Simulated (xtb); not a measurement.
xtb input:

```bash
xtb mol.xyz --gfn 2 --sp --chrg 2 --uhf 1
```
mol.xyz:
```
2

Be    -0.00000000    -0.00000000    -1.39842396
Cl     0.00000000     0.00000000     0.32904093
```

**Question.** What final total energy does it print?

**Answer.** -3.78035 Eh (GFN2-xTB).
